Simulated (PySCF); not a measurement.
**How methods differ on the excitation energy of Np(2+)**

Np(2+) [Rn] 5f5 (high-spin determinant) → Np(2+) [Rn] 5f4 6d1 (high-spin determinant), as a difference of total energies. All numbers are calculated (PySCF 2.14, the spin-free X2C one-electron Hamiltonian (Gaussian nucleus), in ANO-RCC-VTZP (9s8p6d4f2g1h, 120 functions)). Correlated levels: valence: [Xe] 4f14 5d10 frozen; valence and next inner shell: [Kr] 4d10 4f14 frozen. The calculations carry no spin-orbit coupling.

```tsv
method	excitation energy (eV)
UHF	-0.017
MP2 (valence)	1.436
SCS-MP2 (valence)	0.919
MP2 (valence and next inner shell)	1.724
SCS-MP2 (valence and next inner shell)	1.215
```

Problem. How much does correlation contribute at MP2 (valence and next inner shell)?

Solution. 1.724 − (-0.017) = 1.741 eV, measured against UHF.

One determinant can mix LS terms or lose the atom's symmetry, so its energy needn't be that of a pure term.
